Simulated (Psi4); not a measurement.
C4H5 (SMILES [C]1=CCC1), doublet (typed; the unrestricted solution is spin-contaminated), at a GFN2-xTB geometry. Base run: HF/6-311++G** (Psi4).

The Psi4 input:
```
memory 2 GB

molecule mol {
0 2
C    -0.022051   -0.684734    0.841151
C    -0.008266    0.634910    0.883504
C     0.002013   -0.841773   -0.653042
C     0.018743    0.708253   -0.634532
H    -0.012904    1.395506    1.636918
H    -0.886901   -1.293610   -1.086114
H     0.895190   -1.313212   -1.055354
H     0.928429    1.145819   -1.043477
H    -0.866448    1.165562   -1.074458
}

set {
  basis 6-311++g**
  reference uhf
}

energy('scf')
print_variables()
```

The base run was repeated with changes; each row names its change, and settings that it needs were set with it.

| change | ΔE vs base (mEh) | basis functions | orbitals kept | dipole (D) | SCF cycles |
|---|---|---|---|---|---|
| base | 0.000 | 123 | 123 | 1.14 | 13 |
| s_tolerance = 1e-5 (with s_orthogonalization canonical) | 0.022 | 123 | 122 | 1.14 | 13 |
| s_tolerance = 1e-6 (with s_orthogonalization canonical) | 0.000 | 123 | 123 | 1.14 | 13 |
| s_orthogonalization = partialcholesky | 0.000 | 123 | 123 | 1.14 | 13 |
| s_tolerance = 1e-3 (with s_orthogonalization canonical) | 0.222 | 123 | 117 | 1.15 | 14 |
| s_orthogonalization = symmetric | 0.000 | 123 | 123 | 1.14 | 13 |
| puream = off | -0.281 | 127 | 127 | 1.15 | 13 |
| s_tolerance = 1e-2 (with s_orthogonalization canonical) | 2.640 | 123 | 110 | 1.16 | 14 |
| s_tolerance = 1e-4 (with s_orthogonalization canonical) | 0.022 | 123 | 122 | 1.14 | 13 |

Open shells are given as the SCF converged; they aren't shown to be the lowest states, and a large step between rows can be another state.
